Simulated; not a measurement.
Reactions of C4H9Cl (`CCCCCl`).

Gas-phase electronic energies from the program, PBE0-D4/def2-TZVP geometries. CCSD(T)/CBS adds triple-zeta CCSD(T) − MP2 to the extrapolated MP2 energy (def2 sets, frozen cores). This one scheme is used for every species. DFT in def2-TZVPP. B3LYP here is the variant with VWN-RPA as its local correlation; programs differ in this. One conformer a species, not always the lowest.

```json
{"reaction": "`CCCCCl` + CH₃OH → `CCCOC` + `CCl`", "CCSD(T)/CBS(def2) (kJ/mol)": "38"}
{"reaction": "`CCCCCl` + `[OH][AlH2]` → `[AlH2][O]CCCl` + ethane", "CCSD(T)/CBS(def2) (kJ/mol)": "?"}
{"reaction": "`CCCCCl` + `NCF` → `CCC(N)F` + `CCCl`", "CCSD(T)/CBS(def2) (kJ/mol)": "-19"}
{"reaction": "`CCCCCl` + H₂O → `OCCCCl` + CH₄", "CCSD(T)/CBS(def2) (kJ/mol)": "43"}
```

(1) Fill in the missing values. (An estimate is asked.)

Largest T1 diagnostic: 0.012, for `[OH][AlH2]`.

Results:

(1) The calculation gave: `CCCCCl` + `[OH][AlH2]` → `[AlH2][O]CCCl` + ethane: +52.3 kJ/mol.

Wall-clock times of runs on species here: PBE0-D4/def2-TZVP vibrational analysis (11 runs), 0.8 s to 3.6 min each. They ran on 2 to 4 threads of various Arm Neoverse and Intel Xeon processors (where recorded). Some shared hosts; development build.
